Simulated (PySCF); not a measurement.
**C$_{6}$H$_{11}$NSi$_{2}$: full NMR table**

```yaml
Formula: C6H11NSi2
SMILES: "[SiH3]/C=C/[SiH2]n1cccc1"
Point_group_of_the_computed_structure: C1
Degrees_of_unsaturation: 4
Carbon_signals: 4
Proton_signals: 6
```

Structure with atom numbers: `[SiH3:1]/[CH:2]=[CH:3]/[SiH2:4][n:5]1[cH:6][cH:7][cH:8][cH:9]1`; H(Xn) means a hydrogen on atom n.

Level of theory: structure optimised with GFN2-xTB, NMR shieldings at PBE0/pcSseg-1/GIAO, in PySCF 2.14.0 with density-fitted response routines (non-relativistic Hamiltonian, fast rotation and ring inversion assumed for equivalent nuclei, single conformer, gas phase).

δ = σ(ref) − σ, references computed at the same level: TMS for 1H, 13C, 29Si; NH3 for 15N.

```tsv
carbon	δC, type	δH (multiplicity)	HMBC from (2–3 bonds)	span of the C tensor (ppm)
C2	159.6, CH	7.36 (m)	H(C3), H(Si4), H(Si1)	275
C3	155.1, CH	7.37 (m)	H(C2), H(Si4), H(Si1)	257
C6/C9	126.7, CH	6.67 (m)	H(C6)/H(C9), H(C7)/H(C8), H(Si4)	158
C7/C8	117.8, CH	6.62 (m)	H(C6)/H(C9), H(C7)/H(C8)	177
```

Other nuclei:
| atoms | nucleus | environment | δ (ppm) | σ (ppm) |
| --- | --- | --- | --- | --- |
| H(Si4) | 1H | hydrogen on a silicon bonded to C, N | 5.39 | 26.33 |
| H(Si1) | 1H | hydrogen on a silicon bonded to C | 4.30 | 27.42 |
| Si4 | 29Si | silicon bonded to C, N, 2 H | -33.9 | 383.0 |
| Si1 | 29Si | silicon bonded to C, 3 H | -70.2 | 419.4 |
| N5 | 15N | pyrrole-type ring nitrogen | 169.8 | 97.9 |

- Carbon types of the structure: 6 × CH, leaving 5 H on heteroatoms.
- δC 159.6, 155.1: alkene CH; as expected for a trigonal carbon in a double bond.
- δC 126.7: aromatic CH next to a ring nitrogen.
- δC 117.8: aromatic CH.
- δH 6.67: hydrogen on an aromatic CH next to a ring nitrogen; aromatic region.
- δH 6.62: hydrogen on an aromatic CH; the ring current deshields protons in the ring plane.

Shifts are as computed. Against solution values, carbons near 30 ppm lie about +3 ppm off and those near 130 ppm about +5 ppm. Of 1211 compounds with measured shifts, 218 miss one by over three times the rms of a fit or turn the order of signals round; such compounds aren't used in these exercises. Experimental scales use liquid or dissolved standards, which lie at an offset from isolated NH3 (liquid NH3: subtract about 20 ppm). Unscaled 15N shifts of sp2 nitrogen come out 20 to 40 ppm too high even then. No couplings were computed; multiplicities are counted from neighbouring protons, with m where these are inequivalent, close in shift, in a saturated or five-membered ring or joined by F or P, and br s for small geminal =CH2 splittings.

The PBE0/pcSseg-1 NMR shielding run behind this (20 atoms in its input) needed 79 s of wall time on one thread of Intel Xeon at 2.7 GHz, with a peak memory of 0.99 GiB. The host was shared with other jobs, which can slow a run.
